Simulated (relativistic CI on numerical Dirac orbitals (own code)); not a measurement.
**Calculated levels, Md XXVI**

These numbers are calculated, not measured: Dirac-Coulomb-Breit CI, orbitals from a KLI potential per configuration, model QED (radiative potential, 1s self-energy scaled to tabulated hydrogen-like ionisation energies), unscaled Slater integrals (own radial code, finite nucleus).

Configurations in the expansion (outside the closed core [Kr] 4d10): 4f¹⁴5s²5p⁶5d⁸, 4f¹⁴5s²5p⁶5d⁷5f, 4f¹⁴5s²5p⁵5d⁹, 4f¹⁴5s²5p⁶5d⁷6s, 4f¹⁴5s²5p⁶5d⁷5g, 4f¹⁴5s5p⁶5d⁹, 4f¹⁴5s²5p⁵5d⁸5f, 4f¹⁴5s²5p⁶5d⁷6p, 4f¹⁴5s²5p⁶5d⁶5f6s, 4f¹⁴5s²5p⁶5d⁶6s6p, 4f¹⁴5s²5p⁵5d⁸5g, 4f¹⁴5s5p⁶5d⁸5f, 4f¹⁴5s²5p⁶5d⁷6d, 4f¹⁴5s²5p⁵5d⁸6s, 4f¹⁴5s²5p⁶5d⁷6f, 4f¹⁴5s²5p⁶5d⁷7p, 4f¹⁴5s²5p⁵5d⁸6d, 4f¹³5s²5p⁶5d⁹, 4f¹⁴5p⁶5d⁹5f, 4f¹⁴5s²5p⁶5d⁶6s², 4f¹⁴5s²5p⁶5d⁵5f6s², 4f¹⁴5s²5p⁶5d⁵5g6s², 4f¹⁴5s²5p⁵5d⁶5f6s², 4f¹⁴5p⁶5d¹⁰, 4f¹⁴5p⁵5d¹⁰5f, 4f¹⁴5p⁶5d⁹6s, 4f¹⁴5p⁵5d¹⁰6s, 4f¹⁴5p⁵5d⁹5f6s. Double excitations out of closed p, d and f shells are left out; levels of such configurations are missing from the list, as are those of other unlisted configurations, and high levels can miss mixing partners. These lack a partner that the ground configuration has and come out too high: 4f¹⁴5s²5p⁵5d⁸5g, 4f¹⁴5s²5p⁵5d⁸6d.

The lowest level is 4f¹⁴5s²5p⁶5d⁸ ³F4, with 86 % of that term; Hund's rules for 4f¹⁴5s²5p⁶5d⁸ give ³F with J = 4, in agreement.

| No. | Configuration | Term | J | E (cm⁻¹) | % | Landé g | Lifetime (s) |
| --- | --- | --- | --- | --- | --- | --- | --- |
| 1 | 4f¹⁴5s²5p⁶5d⁸ | ³F | 4 | 0 | 86 | 1.214 |  |
| 2 | 4f¹⁴5s²5p⁶5d⁸ | ¹D | 2 | 19340 | 48 | 1.180 | 7.95e+01 |
| 3 | 4f¹⁴5s²5p⁶5d⁸ | ³P | 0 | 66340 | 53 |  | 2.18e-01 |
| 4 | 4f¹⁴5s²5p⁶5d⁸ | ³F | 3 | 145831 | 99 | 1.081 | 1.35e-05 |
| 5 | 4f¹⁴5s²5p⁶5d⁸ | ³P | 2 | 165763 | 50 | 1.146 | 2.37e-05 |
| 6 | 4f¹⁴5s²5p⁶5d⁸ | ³P | 1 | 174185 | 99 | 1.499 | 2.11e-05 |
| 7 | 4f¹⁴5s²5p⁶5d⁸ | ¹G | 4 | 177889 | 86 | 1.031 | 4.49e-05 |
| 8 | 4f¹⁴5s²5p⁶5d⁸ | ³F | 2 | 308163 | 59 | 0.833 | 8.36e-06 |
| 9 | 4f¹⁴5s²5p⁶5d⁸ | ¹S | 0 | 365229 | 53 |  | 5.69e-06 |
| 10 | 4f¹⁴5s²5p⁵5d⁹ | ¹D° | 2 | 1186912 | 41 | 1.173 | 6.69e-11 |
| 11 | 4f¹⁴5s²5p⁵5d⁹ | ³F° | 4 | 1188435 | 87 | 1.247 | 1.18e-10 |
| 12 | 4f¹⁴5s²5p⁵5d⁹ | ³D° | 3 | 1194495 | 45 | 1.286 | 5.94e-11 |
| 13 | 4f¹⁴5s²5p⁶5d⁷5f | ³G° | 4 | 1222734 | 28 | 1.130 | 6.13e-10 |
| 14 | 4f¹⁴5s²5p⁶5d⁷5f | ⁵G° | 5 | 1225075 | 35 | 1.196 | 1.45e-09 |
| 15 | 4f¹⁴5s²5p⁶5d⁷5f | ³P° | 2 | 1234771 | 26 | 1.602 | 2.78e-09 |
| 16 | 4f¹⁴5s²5p⁶5d⁷5f | ³D° | 1 | 1236686 | 34 | 0.922 | 1.58e-10 |
| 17 | 4f¹⁴5s²5p⁶5d⁷5f | ⁵G° | 6 | 1237312 | 32 | 1.193 | 1.15e-04 |
| 18 | 4f¹⁴5s²5p⁶5d⁷5f | ³F° | 2 | 1243428 | 46 | 0.883 | 3.63e-10 |
| 19 | 4f¹⁴5s²5p⁶5d⁷5f | ³I° | 7 | 1244457 | 30 | 1.115 | 7.82e-02 |
| 20 | 4f¹⁴5s²5p⁶5d⁷5f | ³F° | 3 | 1244770 | 25 | 1.145 | 1.08e-10 |
| 21 | 4f¹⁴5s²5p⁶5d⁷5f | ³G° | 4 | 1253530 | 30 | 1.074 | 4.19e-10 |
| 22 | 4f¹⁴5s²5p⁶5d⁷5f | ³F° | 3 | 1259266 | 36 | 1.061 | 4.75e-10 |
| 23 | 4f¹⁴5s²5p⁶5d⁷5f | ³H° | 6 | 1263660 | 43 | 1.129 | 3.37e-05 |
| 24 | 4f¹⁴5s²5p⁶5d⁷5f | ⁵I° | 8 | 1264923 | 58 | 1.188 | 8.54e-03 |
| 25 | 4f¹⁴5s²5p⁶5d⁷5f | ³P° | 0 | 1271644 | 54 |  | 4.69e-09 |
| 26 | 4f¹⁴5s²5p⁶5d⁷6s | ⁵F | 5 | 1272406 | 61 | 1.311 | 1.52e-07 |
| 27 | 4f¹⁴5s²5p⁶5d⁷5f | ³D° | 1 | 1272865 | 36 | 0.852 | 4.46e-11 |
| 28 | 4f¹⁴5s²5p⁶5d⁷5f | ⁵H° | 7 | 1275774 | 40 | 1.167 | 1.10e-03 |
| 29 | 4f¹⁴5s²5p⁶5d⁷5f | ³D° | 2 | 1276349 | 36 | 1.134 | 5.94e-10 |
| 30 | 4f¹⁴5s²5p⁶5d⁷5f | ³G° | 5 | 1279102 | 35 | 1.164 | 1.20e-08 |
| 31 | 4f¹⁴5s²5p⁶5d⁷5f | ³F° | 3 | 1283470 | 32 | 1.105 | 1.02e-10 |
| 32 | 4f¹⁴5s²5p⁶5d⁷5f | ³G° | 4 | 1289426 | 30 | 1.138 | 9.73e-10 |
| 33 | 4f¹⁴5s²5p⁶5d⁷6s | ³F | 4 | 1290029 | 42 | 1.146 | 2.56e-08 |
| 34 | 4f¹⁴5s²5p⁶5d⁷5f | ³P° | 1 | 1292182 | 37 | 1.277 | 7.78e-11 |
| 35 | 4f¹⁴5s²5p⁶5d⁷5f | ³D° | 2 | 1293340 | 32 | 1.083 | 7.57e-11 |
| 36 | 4f¹⁴5s²5p⁶5d⁷5f | ³H° | 5 | 1300377 | 31 | 1.072 | 2.70e-09 |
| 37 | 4f¹⁴5s²5p⁶5d⁷5f | ³D° | 3 | 1304550 | 19 | 1.261 | 1.07e-11 |
| 38 | 4f¹⁴5s²5p⁶5d⁷6s | ³P | 2 | 1305092 | 51 | 1.432 | 5.42e-08 |
| 39 | 4f¹⁴5s²5p⁶5d⁷5f | ³F° | 4 | 1309336 | 28 | 1.082 | 5.96e-10 |
| 40 | 4f¹⁴5s²5p⁶5d⁷6s | ³P | 1 | 1311794 | 31 | 0.997 | 3.24e-08 |
| 41 | 4f¹⁴5s²5p⁶5d⁷5f | ³H° | 6 | 1315060 | 47 | 1.187 | 2.16e-04 |
| 42 | 4f¹⁴5s²5p⁶5d⁷6s | ³D | 3 | 1318780 | 49 | 1.371 | 6.48e-08 |
| 43 | 4f¹⁴5s²5p⁶5d⁷5f | ³F° | 4 | 1324274 | 36 | 1.177 | 1.42e-11 |
| 44 | 4f¹⁴5s²5p⁶5d⁷5f | ³H° | 5 | 1329177 | 22 | 1.108 | 7.21e-12 |
| 45 | 4f¹⁴5s²5p⁶5d⁷6s | ¹D | 2 | 1329277 | 28 | 1.088 | 2.89e-08 |
| 46 | 4f¹⁴5s²5p⁶5d⁷5f | ⁵D° | 4 | 1329470 | 25 | 1.147 | 1.44e-11 |
| 47 | 4f¹⁴5s²5p⁵5d⁹ | ³D° | 2 | 1329471 | 24 | 1.100 | 3.68e-11 |
| 48 | 4f¹⁴5s²5p⁶5d⁷5f | ³P° | 2 | 1332711 | 25 | 1.197 | 1.19e-10 |
| 49 | 4f¹⁴5s²5p⁶5d⁷5f | ³P° | 1 | 1334831 | 29 | 1.403 | 9.20e-12 |
| 50 | 4f¹⁴5s²5p⁶5d⁷5f | ³D° | 2 | 1341449 | 26 | 1.060 | 1.22e-11 |
| 51 | 4f¹⁴5s²5p⁶5d⁷5f | ³G° | 5 | 1344527 | 39 | 1.161 | 8.22e-10 |
| 52 | 4f¹⁴5s²5p⁶5d⁷5f | ³D° | 3 | 1345731 | 26 | 1.131 | 3.37e-11 |
| 53 | 4f¹⁴5s²5p⁵5d⁹ | ³D° | 1 | 1348154 | 27 | 0.977 | 7.80e-11 |
| 54 | 4f¹⁴5s²5p⁵5d⁹ | ³P° | 0 | 1351225 | 64 |  | 9.19e-11 |
| 55 | 4f¹⁴5s²5p⁶5d⁷5f | ³G° | 3 | 1351786 | 24 | 1.023 | 1.02e-11 |
| 56 | 4f¹⁴5s²5p⁶5d⁷5f | ⁵G° | 3 | 1356070 | 43 | 0.982 | 1.05e-10 |
| 57 | 4f¹⁴5s²5p⁶5d⁷5f | ⁵G° | 4 | 1367025 | 42 | 1.082 | 1.54e-09 |
| 58 | 4f¹⁴5s²5p⁵5d⁹ | ³F° | 3 | 1369179 | 28 | 1.090 | 6.47e-11 |
| 59 | 4f¹⁴5s²5p⁶5d⁷5f | ⁵F° | 2 | 1369496 | 30 | 1.027 | 2.01e-10 |
| 60 | 4f¹⁴5s²5p⁶5d⁷5f | ⁵D° | 2 | 1384810 | 25 | 1.155 | 8.94e-10 |
| 61 | 4f¹⁴5s²5p⁶5d⁷5f | ³H° | 6 | 1384849 | 29 | 1.102 | 1.42e-05 |
| 62 | 4f¹⁴5s²5p⁶5d⁷5f | ⁵D° | 1 | 1385295 | 29 | 0.915 | 6.36e-11 |
| 63 | 4f¹⁴5s²5p⁶5d⁷5f | ⁵H° | 5 | 1385318 | 26 | 1.070 | 3.03e-10 |
| 64 | 4f¹⁴5s²5p⁶5d⁷5f | ³D° | 1 | 1388476 | 39 | 0.931 | 8.80e-12 |
| 65 | 4f¹⁴5s²5p⁶5d⁷5f | ¹D° | 2 | 1388646 | 21 | 1.253 | 1.40e-10 |
| 66 | 4f¹⁴5s²5p⁶5d⁷5f | ³H° | 4 | 1388679 | 52 | 0.953 | 2.98e-09 |
| 67 | 4f¹⁴5s²5p⁶5d⁷5f | ⁵D° | 0 | 1389583 | 52 |  | 6.19e-11 |
| 68 | 4f¹⁴5s²5p⁶5d⁷5f | ³G° | 3 | 1390570 | 34 | 1.000 | 1.09e-10 |
| 69 | 4f¹⁴5s²5p⁶5d⁷5f | ³L° | 7 | 1394667 | 35 | 1.027 | 2.70e-05 |
| 70 | 4f¹⁴5s²5p⁶5d⁷5f | ³K° | 6 | 1395930 | 27 | 1.034 | 2.55e-05 |

Energies count from the lowest computed level; ° marks odd parity; lifetimes are radiative, by E1, M1, E2, M2, E3 decay to levels of this space only.

The mean weight of the leading LS term, summed over parents, in these 70 levels is 40 %, and that of the leading jj configuration (from the same eigenvectors) 80 %, so jj coupling describes them better and the LS labels are nominal.

At this charge energies of transitions that change n are usually good to better than 1 %, and those within a shell (Δn = 0) to a few per cent. Terms inside the open d or f shell come out 10 to 20 % too wide with unscaled integrals.

LS names give the leading component of a level, which can be under half, so a name can repeat, a term be missing and a line seem to break the LS rules.

Timing: the run behind this needed 12 s (wall time) on one thread of Intel Xeon Platinum 8259CL (Skylake/Cascade Lake). The host was shared with other jobs, which can slow a run.
